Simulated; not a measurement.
Values are calculated unless marked as measured or tabulated.
Species: Hf III. Configuration: [Xe] 4f14 5d1 5f1 (not the ground configuration). Code: a radial shooting solver on a logarithmic mesh with Libxc functionals. Model: non-relativistic Kohn-Sham, PW91, spin-unpolarised, spherical densities, point nucleus; relativity is left out, which matters for an element this heavy.

Local quantities along the radius. ELF = 1/(1 + alpha^2) is the electron localisation function; alpha = (tau - tau_W)/tau_unif compares the Pauli kinetic energy density with that of the uniform gas; 4 pi r^2 rho is in e/bohr.

r (bohr)     ELF    alpha  4 pi r^2 rho
0.0006988  1.000  0.02164         1.481
0.0008201  1.000  0.02215         2.005
0.0009624  0.999  0.02277         2.705
0.001129   0.999  0.02352         3.636
0.001336   0.999  0.02448         4.939
0.001568   0.999  0.02560         6.578
0.00184    0.999  0.02699         8.711
0.002159   0.999  0.02871         11.46
0.002534   0.999  0.03088         14.95
0.002973   0.999  0.03364         19.33
0.003517   0.999  0.03741         25.01
0.004128   0.998  0.04214         31.56
0.004844   0.998  0.04847         39.22
0.005684   0.997  0.05712         47.90
0.00667    0.995  0.06925         57.31
0.007828   0.993  0.08674         66.97
0.00926    0.987   0.1144         76.60
0.01087    0.976   0.1553         84.35
0.01275    0.954   0.2203         89.77
0.01496    0.904   0.3258         92.19
0.01756    0.802   0.4968         91.50
0.02061    0.635   0.7587         88.53
0.02418    0.454    1.096         85.12
0.02861    0.341    1.389         83.94
0.03357    0.338    1.401         87.60
0.0394     0.429    1.153         96.80
0.04623    0.574   0.8611         109.7
0.05425    0.688   0.6742         121.6
0.06367    0.722   0.6206         127.2
0.07531    0.660   0.7177         123.0
0.08838    0.513   0.9738         112.4
0.1037     0.382    1.272         103.3
0.1217     0.385    1.264         102.8
0.1428     0.524   0.9537         110.2
0.1676     0.671   0.7000         116.0
0.1983     0.707   0.6444         108.2
0.2327     0.572   0.8648         87.58
0.2731     0.328    1.430         66.94
0.3204     0.280    1.604         59.56
0.376      0.480    1.040         65.13
0.4413     0.678   0.6896         70.81
0.522      0.719   0.6251         65.04
0.6126     0.632   0.7628         49.60
0.7189     0.451    1.104         33.19
0.8436     0.315    1.475         22.05
0.99       0.343    1.385         16.33
1.162      0.499    1.003         13.02
1.363      0.623   0.7787         9.839
1.613      0.616   0.7901         6.314
1.893      0.459    1.087         3.484
2.221      0.197    2.021         1.643
2.606      0.040    4.909        0.7090
3.058      0.007    11.69        0.3355
3.589      0.004    16.15        0.2237
4.246      0.006    13.40        0.2129
4.982      0.008    11.06        0.2174
5.847      0.009    10.43        0.1950
6.861      0.007    11.76        0.1375
8.052      0.004    16.06       0.07330
9.449      0.001    26.03       0.03025
11.18      0.000    54.23      0.008505
13.12      0.000    157.7      0.001461
15.39      0.000    646.9     0.0001499

On this mesh the ELF has minima near r = 0.034, 0.10, 0.32, 0.84 bohr, which separate the shells, and maxima near 0.064 (0.72), 0.20 (0.71), 0.52 (0.72), 1.4 (0.62).

The run behind this needed 0.22 s (wall time) on one thread (processor not recorded).
